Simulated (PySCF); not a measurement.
Molecule: `InChI=1S/C2H6GeS2/c1-2-5-3-4-1/h1-3H2`.

Bonds (- single, = double, # triple, : aromatic): C1-C2, C2-S3, S3-Ge4, Ge4-S5, S5-C1. C1 carries H6, H7; C2 carries H8, H9; Ge4 carries H10, H11.

Frames of a GFN2-xTB Langevin trajectory at 400 K; GIAO PBE0/pcSseg-1 shieldings in PySCF, gas phase, non-relativistic; equivalent atoms averaged within each frame.

Scale: TMS for ¹³C (σ = 186.93 ppm), ¹H (σ = 31.72 ppm); ³³S (σ = 503.73 ppm) against CS2; ⁷³Ge (σ = 1330.96 ppm) against GeMe4 (reference shieldings calculated alike). The references are static minima.

**Question.** How do the shifts (ppm) fluctuate along the trajectory?

**Answer.** 
| time (fs) | C1/C2 | S3/S5 | Ge4 | H10/H11 | H6/H7/H8/H9 |
| --- | --- | --- | --- | --- | --- |
| optimised geometry | 43.0 | -126 | 8 | 5.73 | 2.84 |
| 250 | 39.1 | -179 | 40 | 6.09 | 3.14 |
| 425 | 40.7 | -132 | 7 | 6.08 | 2.96 |
| 625 | 44.9 | -87 | 25 | 6.59 | 3.37 |
| 800 | 36.1 | -123 | 24 | 6.00 | 2.79 |
| 1000 | 50.5 | -117 | 18 | 5.64 | 3.48 |
| mean of frames | 42.2 | -128 | 23 | 6.08 | 3.15 |
| standard deviation | 5.6 | 33 | 12 | 0.34 | 0.28 |

5 frames give an uncertainty of the mean of about the standard deviation over 2.2 at best, since frames this close in time may not be independent; classical motion lacks zero-point vibration, and the reference would need the same averaging.

Cost: 6 timed runs behind this (PBE0/pcSseg-1 NMR shielding; inputs of 11 atoms) needed 14 to 15 s of wall time each (median 14 s), on one thread of Intel Xeon Platinum 8488C (where recorded). Some hosts were shared, so the times are rough.
